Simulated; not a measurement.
Values are calculated unless marked as measured or tabulated.
Question: The mean radii <r> (bohr) of the occupied orbitals of an atom or ion are listed with their occupations. Code: a radial shooting solver on a logarithmic mesh with Libxc functionals. Model: non-relativistic Kohn-Sham, PBE, spin-polarised, spherical densities, point nucleus.

| orbital | occ. | <r> |
|---|---|---|
| 1s up | 1 | 0.01780 |
| 1s down | 1 | 0.01780 |
| 2s up | 1 | 0.07470 |
| 2s down | 1 | 0.07470 |
| 2p up | 3 | 0.06307 |
| 2p down | 3 | 0.06306 |
| 3s up | 1 | 0.1849 |
| 3s down | 1 | 0.1848 |
| 3p up | 3 | 0.1755 |
| 3p down | 3 | 0.1754 |
| 3d up | 5 | 0.1525 |
| 3d down | 5 | 0.1524 |
| 4s up | 1 | 0.3653 |
| 4s down | 1 | 0.3658 |
| 4p up | 3 | 0.3611 |
| 4p down | 3 | 0.3616 |
| 4d up | 4 | 0.3484 |

Name the element and its charge. Open shells, if any, are filled with parallel spins first.

Answer: Z = 85, astatine, charge +45: At45+ in [Kr] 4d4. The 1s radius gives Z: for a bare nucleus <r> = 1.5/Z, 0.01765 bohr for Z = 85, and screening makes it slightly larger (0.01780 here). The occupations add up to 40, and the charge is Z minus that.

Timing: the calculation behind this took 0.19 s (wall time) on one thread (processor not recorded).
